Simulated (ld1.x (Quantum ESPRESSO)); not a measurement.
protactinium, TM: configuration errors across variants

```json
{"Element": "Pa (Z = 91)", "Generator": "ld1.x (Quantum ESPRESSO) 7.5", "Type": "norm-conserving Troullier–Martins (Kleinman–Bylander form)", "Functional": "PBEsol", "Relativity": "scalar-relativistic", "Frozen core": "[Rn]", "Valence charge": "5", "Reference configuration": "5f2 6d1 7s2 7p0", "Partial waves": "7s (bound): rc 2.70 bohr; 7p (bound, empty): rc 3.75 bohr; 6d (bound): rc 3.95 bohr; 5f (bound): rc 1.20 bohr", "Local potential": "all-electron potential smoothed inside 2.40 bohr (lloc = -2)", "Core correction": "Bessel-smoothed model core inside 0.90 bohr"}
```

All-electron excitation energies from the reference (eV): (1) 5f2 6d1 7s1 7p0 6.628; (2) 5f2 6d1 7s0 7p0 18.440; (3) 5f2 6d0 7s0 7p0 36.292; (4) 5f2 6d2 7s1 7p0 1.874; (5) 5f2 6d1 7s1 7p1 3.132; (6) 5f2 6d2 7s0 7p0 8.026; (7) 5f2 6d0 7s2 7p0 5.413.

Tests that are not counted but printed errors over 1 eV. “wave 7p (bound): rc 3.75 bohr becomes 7p (bound): rc 2.26 bohr”: 5f2 6d1 7s1 7p1 (solver errors, printed error -1.7 eV).

2 further variants failed, have other tests or another functional or relativity, and are left out.

A true bound ghost makes a file unfit for plane-wave use even where its test errors are small: the radial tests pick states by their node count and pass the ghost by.

Errors AE − PS in meV (a dash: test not solved or not reliable):

| change | (1) | (2) | (3) | (4) | (5) | (6) | (7) | bound ghosts |
| --- | --- | --- | --- | --- | --- | --- | --- | --- |
| base | -15 | -69 | -352 | -16 | -16 | -32 | -65 | s, p |
| core correction Bessel-smoothed model core inside 1.02 bohr | -15 | -69 | -352 | -16 | -16 | -32 | -65 | s, p |
| wave 7p (bound): rc 3.75 bohr becomes 7p (bound): rc 2.26 bohr | -15 | -69 | -352 | -16 | – | -32 | -65 | not determined |
| wave 6d (bound): rc 3.95 bohr becomes 6d (bound): rc 5.54 bohr | -21 | -113 | -163 | +5.0 | -20 | -21 | +0.2 | s, p |

Task: Give the same row for: wave 7s (bound): rc 2.70 bohr becomes 7s (bound): rc 3.82 bohr.

Result: -13, -78, -327, -19, -14, -49, -44; bound ghosts: s, p.

Timing: 5 timed runs behind this needed 2.8 to 4.1 s of wall time each (median 2.9 s), on one thread (processor not recorded).
